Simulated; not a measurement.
Species: Am20+. Configuration: [Xe] 4f14 5d5 6s2 (not the ground configuration).

All-electron calculation, Dirac Kohn-Sham, PBE, spin-unpolarised, spherical densities, point nucleus; open shells fill j = l - 1/2 first. Program: a radial shooting solver on a logarithmic mesh with Libxc functionals.

Energy parts (Ry):
part                        energy
total                  -60759.7399
kinetic                 76090.7778
electron-nucleus      -155861.3600
Hartree                 19991.3332
exchange-correlation     -980.4910

Orbitals (lengths in bohr, moments of r in powers of bohr; <r^-3> diverges for s and p1/2):
| orbital | occ. | eigenvalue (Ry) | <r^4> | <r^-3> | <r^2> | <1/r> |
|---|---|---|---|---|---|---|
| 1s1/2 | 2 | -9245.769 | 1.641e-07 | - | 0.0002382 | 130.7 |
| 2s1/2 | 2 | -1775.224 | 0.00002191 | - | 0.003492 | 33.25 |
| 2p1/2 | 2 | -1714.042 | 0.00001243 | - | 0.002391 | 33.10 |
| 2p3/2 | 4 | -1383.363 | 0.00002483 | 39730 | 0.003553 | 23.65 |
| 3s1/2 | 2 | -477.4730 | 0.0007776 | - | 0.02260 | 12.04 |
| 3p1/2 | 2 | -449.8197 | 0.0006564 | - | 0.02025 | 11.92 |
| 3p3/2 | 4 | -372.8970 | 0.001085 | 10010 | 0.02633 | 9.422 |
| 3d3/2 | 4 | -329.9778 | 0.0006802 | 1787 | 0.01966 | 9.325 |
| 3d5/2 | 6 | -314.6679 | 0.0007837 | 1349 | 0.02127 | 8.839 |
| 4s1/2 | 2 | -147.9352 | 0.01538 | - | 0.1037 | 5.176 |
| 4p1/2 | 2 | -135.3756 | 0.01552 | - | 0.1030 | 5.059 |
| 4p3/2 | 4 | -114.8595 | 0.02427 | 2709 | 0.1293 | 4.201 |
| 4d3/2 | 4 | -95.12376 | 0.02474 | 458.3 | 0.1271 | 4.028 |
| 4d5/2 | 6 | -91.37672 | 0.02789 | 336.5 | 0.1352 | 3.858 |
| 4f5/2 | 6 | -65.43274 | 0.02705 | 85.43 | 0.1248 | 3.613 |
| 4f7/2 | 8 | -64.41828 | 0.02860 | 79.66 | 0.1286 | 3.549 |
| 5s1/2 | 2 | -56.89547 | 0.2338 | - | 0.4126 | 2.395 |
| 5p1/2 | 2 | -51.74267 | 0.2657 | - | 0.4375 | 2.296 |
| 5p3/2 | 4 | -46.14071 | 0.3896 | 753.6 | 0.5315 | 1.995 |
| 5d3/2 | 4 | -38.33068 | 0.5159 | 117.1 | 0.6049 | 1.833 |
| 5d5/2 | 1 | -37.37924 | 0.5671 | 86.47 | 0.6349 | 1.777 |
| 6s1/2 | 2 | -29.02531 | 2.333 | - | 1.324 | 1.290 |

The highest occupied level is 6s1/2 at -394.91 eV. The density falls to 0.001 e/bohr^3 at r = 2.05 bohr.

Timing: the calculation behind this took 0.14 s of wall time on one thread (processor not recorded).
